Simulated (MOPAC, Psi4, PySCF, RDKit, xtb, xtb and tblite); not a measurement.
Two geometries of SMILES CO/C=C\c1ccco1 (C7H8O2), relaxed at GFN2-xTB with one dihedral held; other torsions can differ between them too.

Structure A

```
17

C      2.9102     0.4038     1.1187
O      1.5891     0.2108     0.6716
C      1.4669    -0.4530    -0.5069
C      0.4198    -1.2228    -0.8208
C     -0.7177    -1.4785     0.0199
C     -1.0691    -1.0319     1.2706
C     -2.3016    -1.6475     1.5794
C     -2.6166    -2.4200     0.5034
O     -1.6700    -2.3257    -0.4439
H      2.8543     1.0722     1.9761
H      3.3637    -0.5445     1.4260
H      3.5333     0.8601     0.3409
H      2.2937    -0.3353    -1.2016
H      0.3908    -1.6837    -1.7957
H     -0.5114    -0.3486     1.8751
H     -2.8751    -1.5306     2.4764
H     -3.4534    -3.0582     0.2979
```

Structure B

```
17

C      2.9450     0.4430     1.0795
O      1.5982     0.2491     0.6955
C      1.4570    -0.4303    -0.4904
C      1.3599    -1.7570    -0.5975
C      1.3610    -2.6996     0.4900
C      1.3393    -2.5517     1.8563
C      1.3344    -3.8554     2.3964
C      1.3535    -4.7036     1.3305
O      1.3671    -4.0200     0.1781
H      2.9190     0.9856     2.0226
H      3.4611    -0.5129     1.2168
H      3.4865     1.0361     0.3332
H      1.4450     0.1979    -1.3772
H      1.2483    -2.1932    -1.5792
H      1.3096    -1.6269     2.3932
H      1.3178    -4.1244     3.4328
H      1.3595    -5.7739     1.2664
```

### Question
Which is lower in energy at the level PBE0-D3(BJ)/def2-SVP // GFN2-xTB in Psi4 1.11, and by how much?

### Answer
A is lower, by 3.79 kcal/mol (dihedral C1–O2–C3–C4: 150° in A, 90° in B).

E(B) − E(A) in kcal/mol at the other levels, on the same two geometries: GFN2-xTB (xtb and tblite) 4.21; MMFF94 // GFN2-xTB (RDKit) 3.26; PBE0/def2-SVP // GFN2-xTB (Psi4) 4.25; PBE/def2-SVP // GFN2-xTB (Psi4) 4.81; PBE-D3(BJ)/def2-SVP // GFN2-xTB (Psi4) 4.31; UFF // GFN2-xTB (RDKit) 6.97; PM6, restricted, heats of formation // GFN2-xTB (MOPAC) 2.53; PM3, restricted, heats of formation // GFN2-xTB (MOPAC) 1.60; GFN1-xTB // GFN2-xTB (xtb) 3.49; restricted B3LYP/6-31G*, spherical d, density fitting // GFN2-xTB (PySCF) 3.77; restricted B3LYP/LANL2DZ, density fitting // GFN2-xTB (PySCF) 4.10; restricted Hartree-Fock/LANL2DZ, density fitting // GFN2-xTB (PySCF) 3.21; restricted M06-2X/6-31G*, spherical d, density fitting // GFN2-xTB (PySCF) 2.49.
